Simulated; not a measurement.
Gas-phase electronic energies from the program, PBE0-D4/def2-TZVP geometries. CCSD(T)/CBS adds triple-zeta CCSD(T) − MP2 to the extrapolated MP2 energy (def2 sets, frozen cores). This one scheme is used for every species. Functionals use def2-TZVPP. B3LYP here is the variant with VWN-RPA as its local correlation; programs differ in this. Each species was taken in one conformer, which may not be the lowest.

Reaction (cleavage of the Si–B bond): `CB[SiH2][AlH2]` + `O[SiH3]` → `[AlH2][SiH2]O[SiH3]` + `BC`

`CB[SiH2][AlH2]`:

Cartesian coordinates in Å:
```
C -1.491 -0.559 1.237
B -0.094 0.117 1.131
Si 0.484 1.205 -0.435
Al 1.499 -0.505 -1.889
H -1.450 -1.573 1.647
H -2.102 -0.549 0.333
H -2.032 0.031 1.996
H 0.702 -0.072 2.010
H -0.651 1.815 -1.190
H 1.495 2.257 -0.132
H 3.073 -0.717 -1.944
H 0.567 -1.451 -2.764
```

`O[SiH3]`:

```xyz
6

O    -0.693   -0.778    0.747
Si    0.054    0.256   -0.296
H    -0.156   -1.202    1.417
H     0.681    1.401    0.420
H    -1.004    0.751   -1.206
H     1.118   -0.428   -1.082
```

`[AlH2][SiH2]O[SiH3]`:

```xyz
11

Al    0.700   -0.469    2.669
Si    0.693    0.524    0.416
O    -0.423   -0.215   -0.549
Si   -1.060   -0.177   -2.055
H    -0.262   -1.672    3.056
H     1.697    0.113    3.763
H     0.395    1.990    0.466
H     2.039    0.417   -0.230
H    -2.138   -1.194   -2.127
H    -0.016   -0.486   -3.067
H    -1.625    1.168   -2.343
```

`BC`:

Cartesian coordinates in Å:
```
B 0.584 -0.427 0.499
C -0.487 0.258 -0.384
H 0.508 -0.396 1.695
H 1.547 -0.946 0.009
H -1.475 0.351 0.070
H -0.107 1.291 -0.489
H -0.569 -0.131 -1.400
```

Problem. Is it downhill or uphill in electronic energy at CCSD(T)/CBS, and by how much? (Estimate.)

Solution. The calculation gave: Downhill: ΔE = -22.5 kcal/mol.

Problem. What do these levels give: PBE-D4, PBE0-D4, ωB97M-V, B2PLYP, r2SCAN, PBE0, B3LYP, MP2/def2-TZVPP, CCSD/def2-TZVPP, CCSD(T)/def2-TZVPP, HF/def2-QZVPP, HF/CBS(def2)? (An estimate is asked.)

Solution. The calculation gave: PBE-D4 -15.9, PBE0-D4 -18.5, ωB97M-V -22.9, B2PLYP -23.8, r2SCAN -19.8, PBE0 -18.5, B3LYP -23.2, MP2/def2-TZVPP -23.7, CCSD/def2-TZVPP -23.7, CCSD(T)/def2-TZVPP -22.3, HF/def2-QZVPP -31.8, HF/CBS(def2) -31.9 kcal/mol.

Largest T1 diagnostic among the species: 0.014.

From PBE to PBE0 (25 % exact exchange), in def2-TZVPP and without D4, ΔE moves by −2.6 kcal/mol. In def2-TZVPP, CCSD(T) changes the Hartree–Fock value by +8.9 kcal/mol (the triples alone add +1.4 kcal/mol) and MP2 changes it by +7.5 kcal/mol.

Wall times of runs on species here (6 to 12 atoms): PBE-D4/def2-TZVPP single point (4 runs), 1.1 to 4.3 s each on 2 to 4 threads; B97M-V/def2-TZVPP single point (3 runs), 3.1 to 17 s each on 2 threads; CCSD(T)/def2-QZVPP single point, 6.5 s on one NVIDIA H100 GPU, with 2 threads; PBE0-D4/def2-TZVP relaxation (4 runs), 6 s to 1.7 min each on 2 to 4 threads; MP2/def2-QZVPP single point (3 runs), 4.3 to 39 s each on 2 to 4 threads; CCSD(T)/def2-TZVPP single point (4 runs), 5.5 s to 11 min each on 2 to 4 threads. The processor was Arm Neoverse V1 (where recorded). Some hosts and some GPUs were shared, and the program was a development build.
